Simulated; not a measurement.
OZn, singlet, at a GFN2-xTB geometry (such geometries of metal compounds can be far from the true shape); HF/3-21G.

Starting point, a job that works:

The program was given this input:
Input:
```yaml
crystal:
  periodic: [false, false, false]
  atoms:
    - {symbol: Zn, position_ang: [-0.00000000, -0.00000000, -0.33822725]}
    - {symbol: O, position_ang: [0.00000000, 0.00000000, 1.26835217]}
basis:
  gaussian:
    orbitals: 3-21G.json
hamiltonian:
  xc: hf
```
The basis file holds 3-21G in the JSON format of the Basis Set Exchange.

It converges to -1843.46328 Eh.

Edit:
```diff
   xc: hf
+accuracy: tight
```

**Question.** Predict the outcome of the edited job.

**Answer.** accuracy has a value that isn't offered. The program stops before any SCF cycle: `Error: YAML parse error: error: line 11 column 1: unknown variant 'tight', expected one of low, medium, high`.

Edit:
```diff
 crystal:
-  periodic: [false, false, false]
+  periodic: [true, true, true]
   atoms:
```

**Question.** What happens when this is run?

**Answer.** periodic was left true beside a Gaussian basis. The program stops before any SCF cycle: `Error: YAML parse error: error: line 2 column 3: crystal: missing field 'lattice' (a structure is typed as 'lattice' and 'atoms', a molecule's as 'atoms' in Å alone, or read from a run's directory, 'checkpoint')`.

Edit:
Input:
```diff
   gaussian:
-    orbitals: 3-21G.json
+  orbitals: 3-21G.json
 hamiltonian:
```

**Question.** Predict the outcome of the edited job.

**Answer.** The block under gaussian lost its indent. The program stops before any SCF cycle: `Error: YAML parse error: error: line 7 column 11: 'gaussian:' is empty; name the basis at 'orbitals', or remove the key`.

Edit:
```diff
   xc: hf
+magnetization: {spin_polarized: true, initial_magnetization: 2}
```

**Question.** What happens when this is run?

**Answer.** 2 unpaired electrons were typed, another state of the same parity. The run ends without an error, but with the wrong result: -1843.52552 Eh against -1843.46328 Eh for the correct input (-39.05 kcal/mol). Signs: <S^2> 2.01 in place of 0.00.
